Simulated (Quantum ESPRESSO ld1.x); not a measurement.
The run below uses ld1.x (Quantum ESPRESSO 7.5).

```
 &input
    zed=101.0,
    iswitch=1,
    rel=2,
    dft='REVPBE',
    config='[Rn] 5f11',
    rel_dist='energy',
    verbosity='high',
    lsmall=.true.,
    prefix='ld1',
    max_out_wfc=37,
    file_charge='ld1.rho',
 /
```

It prints:

```
     Program LD1 v.7.5 starts

     --------------------------- All-electron run ----------------------------

     dirac relativistic calculation

     atomic number is101.00
     dft =REVPBE   lsd =0 sic =0 latt =0  beta=0.20 tr2=1.0E-14
     Exchange-correlation= REVPBE
                           (   1   4   4   4   0   0   0)
     mesh =2153 r(mesh) =  99.57185 a.u. xmin = -8.00 dx = 0.00800
     1 Ry =  13.60569312 eV, c = 137.03599908

     n l j   nl                  e(Ry)          e(Ha)          e(eV)
     Spin orbit split results
     1 0 0.5 1S 1( 2.00)  -10752.404102451   -5376.202051226-146293.9105524
     2 0 0.5 2S 1( 2.00)   -2085.843310750   -1042.921655375 -28379.3439887
     2 1 0.5 2P 1( 2.00)   -2015.635937093   -1007.817968547 -27424.1240078
     2 1 1.5 2P 1( 4.00)   -1562.165369955    -781.082684977 -21254.3426310
     3 0 0.5 3S 1( 2.00)    -544.108549342    -272.054274671  -7402.9739479
     3 1 0.5 3P 1( 2.00)    -512.519266979    -256.259633489  -6973.1798661
     3 1 1.5 3P 1( 4.00)    -405.474147451    -202.737073725  -5516.7568195
     4 0 0.5 4S 1( 2.00)    -148.351846271     -74.175923135  -2018.4296946
     4 1 0.5 4P 1( 2.00)    -133.801191420     -66.900595710  -1820.4579500
     4 1 1.5 4P 1( 4.00)    -104.608202979     -52.304101490  -1423.2671079
     3 2 1.5 3D 1( 4.00)    -358.016516967    -179.008258483  -4871.0628628
     3 2 2.5 3D 1( 6.00)    -337.663884721    -168.831942360  -4594.1511942
     5 0 0.5 5S 1( 2.00)     -36.909813184     -18.454906592   -502.1835914
     5 1 0.5 5P 1( 2.00)     -30.897909626     -15.448954813   -420.3874765
     5 1 1.5 5P 1( 4.00)     -23.264758430     -11.632379215   -316.5331638
     4 2 1.5 4D 1( 4.00)     -82.294112415     -41.147056208  -1119.6684393
     4 2 2.5 4D 1( 6.00)     -77.154682091     -38.577341046  -1049.7429275
     6 0 0.5 6S 1( 2.00)      -7.889224648      -3.944612324   -107.3383695
     5 2 1.5 5D 1( 4.00)     -14.618579770      -7.309289885   -198.8959102
     5 2 2.5 5D 1( 6.00)     -13.490368895      -6.745184447   -183.5458193
     4 3 2.5 4F 1( 6.00)     -47.754161749     -23.877080874   -649.7284701
     4 3 3.5 4F 1( 8.00)     -46.317815447     -23.158907724   -630.1859831
     6 1 0.5 6P 1( 2.00)      -6.031709772      -3.015854886    -82.0655922
     6 1 1.5 6P 1( 4.00)      -4.722391171      -2.361195586    -64.2514051
     5 3 2.5 5F 1( 6.00)      -3.927768045      -1.963884023    -53.4400067
     5 3 3.5 5F 1( 5.00)      -3.752527707      -1.876263854    -51.0557404
     Averaged results
     1 0     1S 1( 2.00)  -10752.404102451   -5376.202051226-146293.9105524
     2 0     2S 1( 2.00)   -2085.843310750   -1042.921655375 -28379.3439887
     2 1     2P 1( 6.00)   -1713.322225668    -856.661112834 -23310.9364232
     3 0     3S 1( 2.00)    -544.108549342    -272.054274671  -7402.9739479
     3 1     3P 1( 6.00)    -441.155853960    -220.577926980  -6002.2311684
     4 0     4S 1( 2.00)    -148.351846271     -74.175923135  -2018.4296946
     4 1     4P 1( 6.00)    -114.339199126     -57.169599563  -1555.6640552
     3 2     3D 1(10.00)    -345.804937619    -172.902468810  -4704.9158617
     5 0     5S 1( 2.00)     -36.909813184     -18.454906592   -502.1835914
     5 1     5P 1( 6.00)     -25.809142162     -12.904571081   -351.1512680
     4 2     4D 1(10.00)     -79.210454221     -39.605227110  -1077.7131323
     6 0     6S 1( 2.00)      -7.889224648      -3.944612324   -107.3383695
     5 2     5D 1(10.00)     -13.941653245      -6.970826622   -189.6858557
     4 3     4F 1(14.00)     -46.933392434     -23.466696217   -638.5613347
     6 1     6P 1( 6.00)      -5.158830705      -2.579415352    -70.1894674
     5 3     5F 1(11.00)      -3.827630709      -1.913815355    -52.0775688

     final scf error:  6.6E-15 reached in  41 iterations

     Etot =  -71711.044774 Ry,  -35855.522387 Ha, -975678.468727 eV

     Ekin =   93773.816215 Ry,   46886.908107 Ha, 1275857.766388 eV
     Encl = -190365.281637 Ry,  -95182.640819 Ha,-2590051.603232 eV
     Eh   =   26024.031157 Ry,   13012.015578 Ha,  354074.981744 eV
     Exc  =   -1143.610508 Ry,    -571.805254 Ha,  -15559.613627 eV

     normalization and overlap integrals

     s(1S/1S) =  1.000000  <r> =   0.0118  <r2> =    0.0002  r(max) =   0.0067
     LC norm =  0.83999138 + SC norm =  0.16000862 =  1.00000000
     s(1S/2S) = -0.000000
     s(1S/3S) = -0.000000
     s(1S/4S) = -0.000000
     s(1S/5S) = -0.000000
     s(1S/6S) = -0.000000
     s(2S/2S) =  1.000000  <r> =   0.0485  <r2> =    0.0029  r(max) =   0.0415
     LC norm =  0.96156157 + SC norm =  0.03843843 =  1.00000000
     s(2S/3S) = -0.000000
     s(2S/4S) = -0.000000
     s(2S/5S) =  0.000000
     s(2S/6S) = -0.000000
     s(2P/2P) =  1.000000  <r> =   0.0387  <r2> =    0.0019  r(max) =   0.0296
     LC norm =  0.96144975 + SC norm =  0.03855025 =  1.00000000
     s(2P/3P) =  0.000000
     s(2P/4P) =  0.000000
     s(2P/5P) =  0.000000
     s(2P/6P) =  0.000000
     s(2P/2P) =  1.000000  <r> =   0.0503  <r2> =    0.0031  r(max) =   0.0392
     LC norm =  0.96885528 + SC norm =  0.03114472 =  1.00000000
     s(2P/3P) =  0.000000
     s(2P/4P) =  0.000000
     s(2P/5P) =  0.000000
     s(2P/6P) =  0.000000
     s(3S/3S) =  1.000000  <r> =   0.1271  <r2> =    0.0187  r(max) =   0.1182
     LC norm =  0.98664733 + SC norm =  0.01335267 =  1.00000000
     s(3S/4S) =  0.000000
     s(3S/5S) =  0.000000
     s(3S/6S) =  0.000000
     s(3P/3P) =  1.000000  <r> =   0.1188  <r2> =    0.0166  r(max) =   0.1091
     LC norm =  0.98669961 + SC norm =  0.01330039 =  1.00000000
     s(3P/4P) =  0.000000
     s(3P/5P) =  0.000000
     s(3P/6P) =  0.000000
     s(3P/3P) =  1.000000  <r> =   0.1395  <r2> =    0.0226  r(max) =   0.1291
     LC norm =  0.98889214 + SC norm =  0.01110786 =  1.00000000
     s(3P/4P) =  0.000000
     s(3P/5P) =  0.000000
     s(3P/6P) =  0.000000
     s(4S/4S) =  1.000000  <r> =   0.2741  <r2> =    0.0850  r(max) =   0.2631
     LC norm =  0.99497915 + SC norm =  0.00502085 =  1.00000000
     s(4S/5S) =  0.000000
     s(4S/6S) =  0.000000
     s(4P/4P) =  1.000000  <r> =   0.2711  <r2> =    0.0839  r(max) =   0.2589
     LC norm =  0.99509036 + SC norm =  0.00490964 =  1.00000000
     s(4P/5P) =  0.000000
     s(4P/6P) =  0.000000
     s(4P/4P) =  1.000000  <r> =   0.3103  <r2> =    0.1094  r(max) =   0.2967
     LC norm =  0.99593151 + SC norm =  0.00406849 =  1.00000000
     s(4P/5P) =  0.000000
     s(4P/6P) =  0.000000
     s(3D/3D) =  1.000000  <r> =   0.1196  <r2> =    0.0168  r(max) =   0.0992
     LC norm =  0.98899443 + SC norm =  0.01100557 =  1.00000000
     s(3D/4D) =  0.000000
     s(3D/5D) =  0.000000
     s(3D/3D) =  1.000000  <r> =   0.1255  <r2> =    0.0184  r(max) =   0.1040
     LC norm =  0.98950346 + SC norm =  0.01049654 =  1.00000000
     s(3D/4D) =  0.000000
     s(3D/5D) =  0.000000
     s(5S/5S) =  1.000000  <r> =   0.5557  <r2> =    0.3455  r(max) =   0.5320
     LC norm =  0.99824215 + SC norm =  0.00175785 =  1.00000000
     s(5S/6S) =  0.000000
     s(5P/5P) =  1.000000  <r> =   0.5721  <r2> =    0.3678  r(max) =   0.5449
     LC norm =  0.99835125 + SC norm =  0.00164875 =  1.00000000
     s(5P/6P) =  0.000000
     s(5P/5P) =  1.000000  <r> =   0.6537  <r2> =    0.4797  r(max) =   0.6193
     LC norm =  0.99867164 + SC norm =  0.00132836 =  1.00000000
     s(5P/6P) =  0.000000
     s(4D/4D) =  1.000000  <r> =   0.3037  <r2> =    0.1062  r(max) =   0.2828
     LC norm =  0.99615123 + SC norm =  0.00384877 =  1.00000000
     s(4D/5D) =  0.000000
     s(4D/4D) =  1.000000  <r> =   0.3148  <r2> =    0.1139  r(max) =   0.2920
     LC norm =  0.99634194 + SC norm =  0.00365806 =  1.00000000
     s(4D/5D) = -0.000000
     s(6S/6S) =  1.000000  <r> =   1.2016  <r2> =    1.6101  r(max) =   1.1106
     LC norm =  0.99955413 + SC norm =  0.00044587 =  1.00000000
     s(5D/5D) =  1.000000  <r> =   0.7116  <r2> =    0.5748  r(max) =   0.6550
     LC norm =  0.99889195 + SC norm =  0.00110805 =  1.00000000
     s(5D/5D) =  1.000000  <r> =   0.7389  <r2> =    0.6197  r(max) =   0.6763
     LC norm =  0.99896144 + SC norm =  0.00103856 =  1.00000000
     s(4F/4F) =  1.000000  <r> =   0.2970  <r2> =    0.1025  r(max) =   0.2448
     LC norm =  0.99668616 + SC norm =  0.00331384 =  1.00000000
     s(4F/5F) =  0.000000
     s(4F/4F) =  1.000000  <r> =   0.3023  <r2> =    0.1060  r(max) =   0.2488
     LC norm =  0.99676507 + SC norm =  0.00323493 =  1.00000000
     s(4F/5F) = -0.000000
     s(6P/6P) =  1.000000  <r> =   1.3187  <r2> =    1.9477  r(max) =   1.1935
     LC norm =  0.99963291 + SC norm =  0.00036709 =  1.00000000
     s(6P/6P) =  1.000000  <r> =   1.5476  <r2> =    2.6796  r(max) =   1.3894
     LC norm =  0.99973401 + SC norm =  0.00026599 =  1.00000000
     s(5F/5F) =  1.000000  <r> =   0.9883  <r2> =    1.1644  r(max) =   0.7873
     LC norm =  0.99939760 + SC norm =  0.00060240 =  1.00000000
     s(5F/5F) =  1.000000  <r> =   1.0146  <r2> =    1.2291  r(max) =   0.8064
     LC norm =  0.99942473 + SC norm =  0.00057527 =  1.00000000

     LC charge = 96.04547569 + SC charge =  0.95452431 = 97.00000000

     ------------------------ End of All-electron run ------------------------
```

Run on one thread of a shared host, so times are rough (Intel(R) Xeon(R) Processor @ 2.60GHz): 1 s of CPU time, 1.1 s wall, 41 iterations on 2153 mesh points.
